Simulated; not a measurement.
Species: Si29H34(NH2)2 nanodot, groups spread as far apart as possible (charge 0, multiplicity 1).

These are PBE-D3(BJ)/def2-SVP in values and carry that method's errors. No frequencies were computed at this level.

Input:
```yaml
crystal:
  periodic: [false, false, false]
  atoms:
    - { symbol: Si, position_ang: [-0.007684, -0.004937, -0.078541] }
    - { symbol: Si, position_ang: [-1.400403, -1.401045, 1.317751] }
    - { symbol: Si, position_ang: [-1.385405, 1.404347, -1.484216] }
    - { symbol: Si, position_ang: [1.403659, -1.388705, -1.473201] }
    - { symbol: Si, position_ang: [1.379842, 1.385041, 1.325465] }
    - { symbol: Si, position_ang: [-2.70737, -2.726961, -0.172354] }
    - { symbol: Si, position_ang: [-2.716232, -0.036388, -2.831351] }
    - { symbol: Si, position_ang: [-2.750407, 0.045125, 2.640049] }
    - { symbol: Si, position_ang: [-2.729429, 2.727861, -0.035655] }
    - { symbol: Si, position_ang: [-0.033997, -2.72167, -2.819646] }
    - { symbol: Si, position_ang: [0.029932, -2.73859, 2.670439] }
    - { symbol: Si, position_ang: [0.074685, 2.749968, -2.79214] }
    - { symbol: Si, position_ang: [-0.076243, 2.707532, 2.66723] }
    - { symbol: Si, position_ang: [2.711311, -2.736324, -0.014413] }
    - { symbol: Si, position_ang: [2.759459, 0.06746, -2.77536] }
    - { symbol: Si, position_ang: [2.707711, -0.064331, 2.667894] }
    - { symbol: Si, position_ang: [2.732483, 2.743472, -0.130386] }
    - { symbol: Si, position_ang: [-4.092884, -1.466913, -1.600186] }
    - { symbol: Si, position_ang: [-4.09911, 1.472399, 1.376977] }
    - { symbol: Si, position_ang: [-1.467813, -4.103812, -1.603515] }
    - { symbol: Si, position_ang: [-1.445783, -1.45559, -4.178989] }
    - { symbol: Si, position_ang: [-1.510537, 1.459857, 4.021018] }
    - { symbol: Si, position_ang: [-1.490384, 4.076204, 1.411193] }
    - { symbol: Si, position_ang: [1.439101, -4.09535, 1.395862] }
    - { symbol: Si, position_ang: [1.45933, -1.487625, 4.031341] }
    - { symbol: Si, position_ang: [1.510044, 1.493249, -4.135597] }
    - { symbol: Si, position_ang: [1.481491, 4.130581, -1.543187] }
    - { symbol: Si, position_ang: [4.067495, -1.497537, 1.424676] }
    - { symbol: Si, position_ang: [4.129933, 1.481582, -1.522435] }
    - { symbol: H, position_ang: [-3.560631, 0.833438, -3.677235] }
    - { symbol: H, position_ang: [-3.611374, -0.82613, 3.47397] }
    - { symbol: H, position_ang: [-3.574502, 3.581098, -0.897326] }
    - { symbol: H, position_ang: [0.844995, -3.552956, -3.66884] }
    - { symbol: H, position_ang: [-0.836633, -3.574841, 3.527181] }
    - { symbol: H, position_ang: [-0.804022, 3.575817, -3.64753] }
    - { symbol: H, position_ang: [0.795643, 3.555142, 3.513644] }
    - { symbol: H, position_ang: [3.563433, -3.582841, -0.876295] }
    - { symbol: H, position_ang: [3.594468, -0.809577, -3.623264] }
    - { symbol: H, position_ang: [3.55819, 0.818308, 3.500532] }
    - { symbol: H, position_ang: [-4.823451, -2.370766, -2.513246] }
    - { symbol: H, position_ang: [-5.208541, -0.792131, -0.923301] }
    - { symbol: H, position_ang: [-5.191295, 0.778217, 0.688872] }
    - { symbol: H, position_ang: [-4.836963, 2.372536, 2.282321] }
    - { symbol: H, position_ang: [-2.389209, -4.783159, -2.538466] }
    - { symbol: H, position_ang: [-0.799105, -5.247288, -0.976011] }
    - { symbol: H, position_ang: [-2.347905, -2.35709, -4.91825] }
    - { symbol: H, position_ang: [-0.752909, -0.758017, -5.264207] }
    - { symbol: H, position_ang: [-2.414868, 2.366945, 4.751099] }
    - { symbol: H, position_ang: [-0.826161, 0.765495, 5.114477] }
    - { symbol: H, position_ang: [-2.403798, 4.796104, 2.317666] }
    - { symbol: H, position_ang: [-0.795418, 5.180987, 0.745265] }
    - { symbol: H, position_ang: [0.734812, -5.170525, 0.693844] }
    - { symbol: H, position_ang: [2.339394, -4.846287, 2.290825] }
    - { symbol: H, position_ang: [0.783568, -0.790492, 5.128858] }
    - { symbol: H, position_ang: [2.372593, -2.387863, 4.758837] }
    - { symbol: H, position_ang: [0.832835, 0.810996, -5.241036] }
    - { symbol: H, position_ang: [2.420316, 2.404058, -4.852418] }
    - { symbol: H, position_ang: [0.763276, 5.210767, -0.856509] }
    - { symbol: H, position_ang: [2.352007, 4.888656, -2.460026] }
    - { symbol: H, position_ang: [4.773864, -2.40898, 2.343573] }
    - { symbol: H, position_ang: [5.182625, -0.819205, 0.758569] }
    - { symbol: H, position_ang: [5.198979, 0.766459, -0.815728] }
    - { symbol: H, position_ang: [4.901044, 2.344335, -2.435627] }
    - { symbol: N, position_ang: [-3.504725, -3.788476, 0.953366] }
    - { symbol: H, position_ang: [-3.953262, -4.622832, 0.610091] }
    - { symbol: H, position_ang: [-4.077767, -3.386505, 1.678242] }
    - { symbol: N, position_ang: [3.784604, 3.807843, 0.752932] }
    - { symbol: H, position_ang: [4.553948, 3.420359, 1.275143] }
    - { symbol: H, position_ang: [3.389352, 4.578499, 1.266786] }
basis:
  gaussian: { orbitals: def2-svp }
hamiltonian:
  xc: pbe
  dispersion: d3bj
relax:
  max_steps: 150
  f_tol: 0.02
scf:
  lower_state_search: "off"
```

Output:

```
Functional definition: PBE
these checks for a lower state are left out or cut short: stability, starts, cluster_reference, orbital_swaps, neighbouring_geometries, increment
8232 factors; their error is unknown
mean field evaluation 1: about -231844.1652 eV, gradient 9.3e1 eV
mean field evaluation 2: about -231689.9543 eV, gradient 2.1e2 eV
mean field evaluation 4: about -231860.9435 eV, gradient 3.8e1 eV
mean field evaluation 8: about -231865.5040 eV, gradient 8.8e-1 eV
mean field evaluation 16: about -231864.5862 eV, gradient 7.8e-2 eV
mean field -231864.58626158 eV, -8520.8663816518 hartree, gradient 4.3e-6 eV, S^2 0.000000; 0 other end points of the search recorded, 0 dependent functions left out
reference -231864.58636316 eV, -8520.8663853847 hartree; 229, 229 occupied and 511, 511 virtual orbitals, 8232 factors
relax step   1: F+E_penalty+E_count = -231869.95685240 eV  Δ(F+E_penalty+E_count) = +0.000e0 eV  max|allowed force component| = 6.585e-1 eV/Å  Δτ_max = 0.0000 Å  (27 SCF iters, accepted)
these checks for a lower state are left out or cut short: stability, starts, cluster_reference, orbital_swaps, neighbouring_geometries, increment
8232 factors; their error is unknown
mean field evaluation 32: about -231865.6885 eV, gradient 2.3e1 eV
mean field -231865.33550624 eV, -8520.8939158851 hartree, gradient 9.1e-7 eV, S^2 0.000000; 0 other end points of the search recorded, 0 dependent functions left out
reference -231865.33560803 eV, -8520.8939196258 hartree; 229, 229 occupied and 511, 511 virtual orbitals, 8232 factors
relax step   2: F+E_penalty+E_count = -231870.77552832 eV  Δ(F+E_penalty+E_count) = -8.187e-1 eV  max|allowed force component| = 4.256e-1 eV/Å  Δτ_max = 0.1932 Å  (24 SCF iters, accepted)
these checks for a lower state are left out or cut short: stability, starts, cluster_reference, orbital_swaps, neighbouring_geometries, increment
8232 factors; their error is unknown
mean field -231865.50622256 eV, -8520.9001895941 hartree, gradient 4.2e-6 eV, S^2 0.000000; 0 other end points of the search recorded, 0 dependent functions left out
reference -231865.50632417 eV, -8520.9001933284 hartree; 229, 229 occupied and 511, 511 virtual orbitals, 8232 factors
relax step   3: F+E_penalty+E_count = -231870.95900180 eV  Δ(F+E_penalty+E_count) = -1.835e-1 eV  max|allowed force component| = 4.016e-1 eV/Å  Δτ_max = 0.2000 Å  (21 SCF iters, accepted)
these checks for a lower state are left out or cut short: stability, starts, cluster_reference, orbital_swaps, neighbouring_geometries, increment
8232 factors; their error is unknown
mean field -231865.57849103 eV, -8520.9028454116 hartree, gradient 1.9e-6 eV, S^2 0.000000; 0 other end points of the search recorded, 0 dependent functions left out
reference -231865.57859298 eV, -8520.9028491580 hartree; 229, 229 occupied and 511, 511 virtual orbitals, 8232 factors
relax step   4: F+E_penalty+E_count = -231871.01154114 eV  Δ(F+E_penalty+E_count) = -5.254e-2 eV  max|allowed force component| = 1.032e-1 eV/Å  Δτ_max = 0.0863 Å  (21 SCF iters, accepted)
these checks for a lower state are left out or cut short: stability, starts, cluster_reference, orbital_swaps, neighbouring_geometries, increment
8232 factors; their error is unknown
mean field -231865.58500906 eV, -8520.9030849446 hartree, gradient 3.3e-6 eV, S^2 0.000000; 0 other end points of the search recorded, 0 dependent functions left out
reference -231865.58511098 eV, -8520.9030886902 hartree; 229, 229 occupied and 511, 511 virtual orbitals, 8232 factors
relax step   5: F+E_penalty+E_count = -231871.01550426 eV  Δ(F+E_penalty+E_count) = -3.963e-3 eV  max|allowed force component| = 1.985e-2 eV/Å  Δτ_max = 0.0282 Å  (21 SCF iters, accepted)
these checks for a lower state are left out or cut short: stability, starts, cluster_reference, orbital_swaps, neighbouring_geometries, increment
8232 factors; their error is unknown
mean field evaluation 64: about -231865.5849 eV, gradient 4.4e-1 eV
mean field -231865.58537739 eV, -8520.9030984806 hartree, gradient 1.7e-6 eV, S^2 0.000000; 0 other end points of the search recorded, 0 dependent functions left out
reference -231865.58547932 eV, -8520.9031022263 hartree; 229, 229 occupied and 511, 511 virtual orbitals, 8232 factors
relax step   6: F+E_penalty+E_count = -231871.01621770 eV  Δ(F+E_penalty+E_count) = -7.134e-4 eV  max|allowed force component| = 2.427e-2 eV/Å  Δτ_max = 0.0340 Å  (23 SCF iters, accepted)
these checks for a lower state are left out or cut short: stability, starts, cluster_reference, orbital_swaps, neighbouring_geometries, increment
8232 factors; their error is unknown
mean field -231865.58519429 eV, -8520.9030917516 hartree, gradient 1.7e-6 eV, S^2 0.000000; 0 other end points of the search recorded, 0 dependent functions left out
reference -231865.58529619 eV, -8520.9030954966 hartree; 229, 229 occupied and 511, 511 virtual orbitals, 8232 factors
relax step   7: F+E_penalty+E_count = -231871.01653740 eV  Δ(F+E_penalty+E_count) = -3.197e-4 eV  max|allowed force component| = 1.667e-2 eV/Å  Δτ_max = 0.0149 Å  (23 SCF iters, accepted)
Total energy: -231871.01663930 eV, -8521.1026936744 hartree
Atom 0 at    -0.012592    -0.002906    -0.099737 Å, force     0.003570     0.004575    -0.003594 eV/Å
Atom 1 at    -1.363551    -1.364237     1.252867 Å, force    -0.003041    -0.004040     0.002453 eV/Å
Atom 2 at    -1.356861     1.364557    -1.458650 Å, force    -0.001162     0.000798    -0.000777 eV/Å
Atom 3 at     1.356527    -1.357913    -1.445891 Å, force     0.002317    -0.001625    -0.001099 eV/Å
Atom 4 at     1.351532     1.355571     1.242720 Å, force     0.000714     0.000049    -0.000173 eV/Å
Atom 5 at    -2.685381    -2.791392    -0.076023 Å, force    -0.014437    -0.016673     0.015482 eV/Å
Atom 6 at    -2.741800     0.007433    -2.800378 Å, force    -0.000717     0.000404    -0.000534 eV/Å
Atom 7 at    -2.756352     0.000589     2.580908 Å, force    -0.000299    -0.000461    -0.002934 eV/Å
Atom 8 at    -2.700908     2.746639    -0.099736 Å, force     0.000520    -0.001345    -0.000188 eV/Å
Atom 9 at     0.001077    -2.675391    -2.855909 Å, force    -0.001889    -0.001479    -0.000091 eV/Å
Atom 10 at    -0.028692    -2.695535     2.668192 Å, force     0.002948     0.002927     0.001099 eV/Å
Atom 11 at     0.031302     2.712361    -2.807596 Å, force     0.001131    -0.000320     0.000585 eV/Å
Atom 12 at    -0.011125     2.678642     2.640467 Å, force     0.000219     0.003065     0.003025 eV/Å
Atom 13 at     2.664317    -2.762066    -0.073190 Å, force    -0.000427     0.000666    -0.001119 eV/Å
Atom 14 at     2.767591     0.015354    -2.744806 Å, force     0.000255     0.000386     0.002108 eV/Å
Atom 15 at     2.715084    -0.007109     2.600974 Å, force     0.003976    -0.000027     0.000096 eV/Å
Atom 16 at     2.739078     2.783259    -0.050249 Å, force    -0.002306    -0.003603    -0.008788 eV/Å
Atom 17 at    -4.048703    -1.503439    -1.536661 Å, force     0.001051     0.003624    -0.000515 eV/Å
Atom 18 at    -4.093246     1.496443     1.337502 Å, force     0.000137     0.001880     0.001013 eV/Å
Atom 19 at    -1.430540    -4.077690    -1.607785 Å, force     0.002758     0.000658    -0.000946 eV/Å
Atom 20 at    -1.481022    -1.417692    -4.193092 Å, force     0.000537     0.000219     0.000548 eV/Å
Atom 21 at    -1.507764     1.436324     3.977081 Å, force     0.001544    -0.000601     0.001818 eV/Å
Atom 22 at    -1.453158     4.075293     1.399430 Å, force     0.001369     0.000107    -0.000890 eV/Å
Atom 23 at     1.402046    -4.090359     1.416273 Å, force     0.000026    -0.001101    -0.000398 eV/Å
Atom 24 at     1.475130    -1.449587     3.996180 Å, force    -0.001606     0.000206     0.000180 eV/Å
Atom 25 at     1.527821     1.461801    -4.136892 Å, force     0.000055    -0.001108    -0.000412 eV/Å
Atom 26 at     1.478508     4.094476    -1.552326 Å, force    -0.000090    -0.001206     0.001870 eV/Å
Atom 27 at     4.052791    -1.509717     1.365687 Å, force     0.000370    -0.000752    -0.001511 eV/Å
Atom 28 at     4.102612     1.510442    -1.493038 Å, force    -0.002345     0.000465     0.001564 eV/Å
Atom 29 at    -3.627262     0.893712    -3.646937 Å, force    -0.000288     0.000138    -0.000076 eV/Å
Atom 30 at    -3.640650    -0.883224     3.435121 Å, force    -0.000514    -0.003741    -0.003804 eV/Å
Atom 31 at    -3.547855     3.630996    -0.986368 Å, force     0.000088    -0.000052     0.000380 eV/Å
Atom 32 at     0.885612    -3.529591    -3.735214 Å, force     0.000672     0.000733    -0.000198 eV/Å
Atom 33 at    -0.920306    -3.531829     3.555123 Å, force    -0.002269     0.001737    -0.000524 eV/Å
Atom 34 at    -0.835868     3.575907    -3.695303 Å, force    -0.000775    -0.001023     0.000434 eV/Å
Atom 35 at     0.872767     3.531543     3.525322 Å, force     0.001053    -0.000758    -0.000167 eV/Å
Atom 36 at     3.514117    -3.648563    -0.955250 Å, force    -0.000317     0.000102     0.000014 eV/Å
Atom 37 at     3.658812    -0.861944    -3.594478 Å, force    -0.000932    -0.000594     0.000794 eV/Å
Atom 38 at     3.603732     0.883634     3.443094 Å, force    -0.000164    -0.000769     0.000488 eV/Å
Atom 39 at    -4.688708    -2.448316    -2.530561 Å, force     0.000226    -0.001194    -0.000299 eV/Å
Atom 40 at    -5.169005    -0.805184    -0.811237 Å, force    -0.000228     0.000453     0.000365 eV/Å
Atom 41 at    -5.211809     0.808630     0.604135 Å, force     0.001424    -0.001154    -0.000349 eV/Å
Atom 42 at    -4.711316     2.461263     2.322857 Å, force    -0.000385     0.000041    -0.000565 eV/Å
Atom 43 at    -2.414355    -4.688988    -2.580964 Å, force    -0.000332    -0.000052     0.001395 eV/Å
Atom 44 at    -0.686529    -5.209136    -0.951757 Å, force     0.001000     0.002269     0.000813 eV/Å
Atom 45 at    -2.438683    -2.397729    -4.829946 Å, force    -0.000968     0.000725    -0.000155 eV/Å
Atom 46 at    -0.777210    -0.677125    -5.296622 Å, force    -0.000612     0.000450     0.000723 eV/Å
Atom 47 at    -2.473016     2.414372     4.605624 Å, force    -0.000941     0.000596    -0.000289 eV/Å
Atom 48 at    -0.817174     0.692625     5.086958 Å, force    -0.000622     0.000742    -0.000802 eV/Å
Atom 49 at    -2.431826     4.701181     2.365759 Å, force     0.000053    -0.000258     0.001461 eV/Å
Atom 50 at    -0.716471     5.189837     0.707746 Å, force    -0.000551     0.000440    -0.000189 eV/Å
Atom 51 at     0.656801    -5.193998     0.718127 Å, force    -0.000428     0.000152     0.000618 eV/Å
Atom 52 at     2.382992    -4.726351     2.373746 Å, force     0.000123     0.001086     0.000878 eV/Å
Atom 53 at     0.793627    -0.715269     5.118351 Å, force    -0.000978     0.000507    -0.001011 eV/Å
Atom 54 at     2.447109    -2.428995     4.612780 Å, force    -0.000153    -0.000809    -0.000350 eV/Å
Atom 55 at     0.837295     0.728887    -5.253870 Å, force     0.000715     0.000129     0.001064 eV/Å
Atom 56 at     2.499147     2.440525    -4.754588 Å, force    -0.000289     0.000445    -0.000141 eV/Å
Atom 57 at     0.743532     5.211008    -0.859790 Å, force    -0.000927    -0.000295    -0.000193 eV/Å
Atom 58 at     2.449582     4.722511    -2.524373 Å, force     0.000520     0.000690    -0.000998 eV/Å
Atom 59 at     4.675660    -2.470375     2.351844 Å, force     0.000017    -0.000512    -0.000127 eV/Å
Atom 60 at     5.168990    -0.823997     0.626146 Å, force     0.000433    -0.001169    -0.000820 eV/Å
Atom 61 at     5.213256     0.812392    -0.754458 Å, force    -0.000326    -0.000197     0.000729 eV/Å
Atom 62 at     4.738333     2.461550    -2.479753 Å, force     0.000236    -0.000146    -0.001376 eV/Å
Atom 63 at    -3.495867    -3.878964     1.051769 Å, force    -0.012830     0.006664     0.002415 eV/Å
Atom 64 at    -4.026168    -4.662160     0.655377 Å, force     0.010570     0.003547    -0.007230 eV/Å
Atom 65 at    -4.048682    -3.437287     1.795035 Å, force     0.013802     0.002320    -0.007072 eV/Å
Atom 66 at     3.767003     3.850827     0.902401 Å, force     0.003129     0.001115     0.015091 eV/Å
Atom 67 at     4.484884     3.401146     1.480765 Å, force     0.002839    -0.004393    -0.004647 eV/Å
Atom 68 at     3.291991     4.571323     1.456569 Å, force    -0.006248     0.006350    -0.004152 eV/Å
Dipole moment:    -0.149539    -0.050814     0.289984 e Å
Checks for a lower state left out: stability, starts, cluster_reference, orbital_swaps, neighbouring_geometries, increment
```

Cost: roughly 17 core-minutes.
